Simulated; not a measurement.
Reactions of CH7BFGeN (`N[B]([GeH3])CF`).

Program: an electronic-structure code. Geometries: PBE0-D4/def2-TZVP. ΔE: electronic, gas phase. CCSD(T)/CBS is the MP2 limit (def2-TZVPP, def2-QZVPP) plus CCSD(T) − MP2 in def2-TZVPP, frozen cores. This one scheme is used for every species. DFT in def2-TZVPP. Elements past krypton have def2 core potentials. For Ge, I outer-core shells are correlated without core-valence functions, which leaves a few kJ/mol of doubt a bond. Scalar relativity is left out up to krypton. Each species was taken in one conformer, which may not be the lowest.

```csv
reaction,PBE0-D4 (kJ/mol),HF/CBS(def2) (kJ/mol)
`N[B]([GeH3])CF` + HI → `FCI` + `N[BH][GeH3]`,44,46
`N[B]([GeH3])CF` + `[SiH3]C1C=N1` → `NB([SiH3])CF` + `[GeH3][CH]1C=N1`,9,14
`N[B]([GeH3])CF` + H₂ → `NBCF` + GeH₄,-35,-71
`N[B]([GeH3])CF` + `ClC1CO1` → `[GeH3][CH]1CO1` + `NB(Cl)CF`,-110,-128
`N[B]([GeH3])CF` + `C#CC(O)Cl` → `C#C[CH](O)[GeH3]` + `NB(Cl)CF`,-113,-127
`N[B]([GeH3])CF` → `C[N]([GeH3])BF`,-151,-182
`N[B]([GeH3])CF` + `N[SiH](F)F` → `F[SiH](F)[NH][GeH3]` + `NBCF`,-19,-46
`N[B]([GeH3])CF` + `[F][GeH2][CH2]Cl` → `NB(Cl)CF` + `[F][GeH2][CH2][GeH3]`,-155,-168
`N[B]([GeH3])CF` + `NC1=C[SiH2]1` → `[GeH3][NH]C1=C[SiH2]1` + `NBCF`,-18,-42
`N[B]([GeH3])CF` + ethylene → `C=CB(N)CF` + GeH₄,-14,-25
```

Task: Give the CCSD(T)/CBS values in the same order. (Estimate.)

Result: Computed: 41, 12, -34, -116, -116, -166, -25, -159, -27, -12 kJ/mol.

Largest T1 diagnostic: 0.013, for `NC1=C[SiH2]1`.

Wall-clock times of runs on species here (2 to 13 atoms): PBE0-D4/def2-TZVPP single point (24 runs), 0.05 to 6 s each; PBE0-D4/def2-TZVP vibrational analysis (16 runs), 0.15 s to 4 min each. They ran on 2 to 4 threads of various AMD EPYC, Arm Neoverse and Intel Xeon processors (where recorded). Some hosts were shared, and the program was a development build.
